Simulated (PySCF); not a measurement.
C2H6ClFSi2, SMILES [SiH2](/C=C(\Cl)[SiH3])F. Heavy atoms are numbered as in [F:1][SiH2:2]/[CH:3]=[C:4](/[SiH3:5])[Cl:6]. Hydrogens are named by the atom that carries them.

The structure is a stationary point at B3LYP-D3(BJ)/def2-SVP. The structure was generated by enumeration; whether it is a known compound was not checked. Other conformers were not sampled.

Calculation: PBE/def2-TZVP in PySCF.

Atomic charges (e), one atom of each kind:

| atom | Löwdin | IAO | meta-Löwdin |
|---|---|---|---|
| F1 | -0.01 | -0.52 | -0.49 |
| Si2 (SiH2) | 0.18 | 1.05 | 0.89 |
| C3 (CH) | -0.30 | -0.46 | -0.37 |
| C4 | -0.55 | -0.24 | -0.16 |
| Si5 (SiH3) | 0.26 | 0.57 | 0.44 |
| Cl6 | 0.39 | -0.03 | -0.05 |
| H on Si2 | -0.03 | -0.13 | -0.09 |
| H on C3 | 0.16 | 0.18 | 0.15 |
| H on Si5 | -0.02 | -0.09 | -0.07 |

Computed Mayer and Wiberg (Löwdin basis) orders of the bonds:
```json
[
 {"bond": "F1–Si2", "Mayer": "1.10", "Wiberg": "1.71"},
 {"bond": "Si2–C3", "Mayer": "0.97", "Wiberg": "1.11"},
 {"bond": "C3–C4", "Mayer": "1.76", "Wiberg": "2.07"},
 {"bond": "C4–Si5", "Mayer": "0.96", "Wiberg": "1.13"},
 {"bond": "C4–Cl6", "Mayer": "1.03", "Wiberg": "1.59"}
]
```
